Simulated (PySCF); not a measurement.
**Exercise with solution: oscillator strength and radiative lifetime**

Al(H)2(F)(AsH3) (AlAsFH5), SMILES [AsH3].[AlH2][F] (of its parts, which are bonded in the computed structure), neutral, multiplicity 1.

Geometry optimised at B3LYP-D3(BJ)/def2-SVP.

TDA-M06-2X/def2-SVPD (PySCF) puts the first singlet state with f over 0.02 at 7.08 eV (vertical), with the transition dipole (0.362, 0.489, 0.000) in atomic units.

### Question
Find the oscillator strength, the wavelength and the radiative lifetime that this transition would have in vacuum if emission retraced absorption.

### Answer

|μ|² = 0.3702 au, so |μ| = 1.55 D. ΔE = 7.08/27.211 = 0.2602 hartree. f = (2/3) ΔE |μ|² = 0.064 (the program prints 0.064).
λ = 1239.84/7.08 = 175 nm; ν = 57104 cm⁻¹.
Einstein's coefficient A = 0.6670 ν² f s⁻¹ (ν in cm⁻¹) = 1.4e8 s⁻¹, so τ = 1/A = 7.2 ns. This state is S2; the lower singlet has f = 0.002. The figure is the radiative limit of this one transition; relaxation, internal conversion, crossing to triplets and a medium change what is measured.
